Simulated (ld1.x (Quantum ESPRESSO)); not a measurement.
**revPBE PAW dataset for Pu, scalar-relativistic all-electron reference.**

| Property | Result |
| --- | --- |
| Element | plutonium (Pu) |
| Generator | ld1.x (Quantum ESPRESSO) 7.5 |
| Type | PAW |
| Functional | revPBE |
| Relativity | scalar-relativistic |
| Frozen core | [Xe] 4f14 |
| Valence charge | 26 |
| Reference configuration | 5d10 5f5 6s2 6p6 6d1 7s2 7p0 |
| Partial waves | 6s (bound): rcut 2.15, rcutus 2.40 bohr; 7s (bound): rcut 2.15, rcutus 2.40 bohr; 6p (bound): rcut 2.80, rcutus 3.15 bohr; 7p (bound, empty): rcut 2.80, rcutus 3.15 bohr; 5d (bound): rcut 1.10, rcutus 1.20 bohr; 6d (bound): rcut 1.10, rcutus 1.20 bohr; 5f (bound): rcut 1.35, rcutus 1.80 bohr; 5f channel at 2.45 Ry: rcut 1.35, rcutus 1.80 bohr |
| Local potential | all-electron potential smoothed inside 1.60 bohr (lloc = -2) |
| Core correction | a·sin(br)/r model core, default radius (ld1.x builds one for every PAW set, though the input has nlcc=.false.) |
| Augmentation charge | BESSEL, radius 1.00 bohr |

All-electron outer shells of the reference configuration (revPBE, scalar-relativistic, ld1.x):

```json
{"shell": "5s", "level (eV)": "-341.83", "outermost node (bohr)": "0.36", "outermost maximum (bohr)": "0.61"}
{"shell": "5p", "level (eV)": "-227.41", "outermost node (bohr)": "0.39", "outermost maximum (bohr)": "0.67"}
{"shell": "5d", "level (eV)": "-110.19", "outermost node (bohr)": "0.41", "outermost maximum (bohr)": "0.76"}
{"shell": "6s", "level (eV)": "-51.98", "outermost node (bohr)": "0.75", "outermost maximum (bohr)": "1.29"}
{"shell": "6p", "level (eV)": "-24.67", "outermost node (bohr)": "0.85", "outermost maximum (bohr)": "1.54"}
{"shell": "5f", "level (eV)": "-5.13", "outermost node (bohr)": "0.42", "outermost maximum (bohr)": "0.98"}
{"shell": "7s", "level (eV)": "-4.32", "outermost node (bohr)": "1.67", "outermost maximum (bohr)": "3.38"}
{"shell": "6d", "level (eV)": "-2.14", "outermost node (bohr)": "1.02", "outermost maximum (bohr)": "2.30"}
{"shell": "7p", "level (eV)": "-1.11", "outermost node (bohr)": "2.13", "outermost maximum (bohr)": "4.86"}
```

Q: Does the generator finish with these settings?

A: Yes, a potential is produced and its reference levels are reproduced.

Q: Is the overlap operator S = 1 + Σ q|β⟩⟨β| positive definite (Bessel basis up to 400 Ry)?

A: No: its lowest eigenvalue is -0.200, in the p channel, so the generalised eigenproblem breaks down once the basis is large enough.

Test run stopped at test 1 of 7 (negative rho).

The ghost test of this file was not conclusive. Its overlap operator is not positive definite in a basis up to 400 Ry (lowest eigenvalue p -0.20), so the file is unfit for use: the generalised eigenproblem breaks down once the basis is large enough, and its test numbers describe a broken file.

Run time: the calculation behind this took 2.6 s on one thread (processor not recorded).
